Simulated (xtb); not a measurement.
xtb input:

```bash
xtb mol.xyz --gfn 1 --opt tight --chrg 1 --uhf 0
```
mol.xyz:
```
4

Sn     0.00000000    -0.00000000    -0.00000000
F     -1.55442281    -1.00239212     0.08359758
F     -0.03709134     1.70788861    -0.71396746
F      1.59151415    -0.70549649     0.63036988
```

Task: Which total energy does the run end on?

Result: -17.30760 Eh (GFN1-xTB).
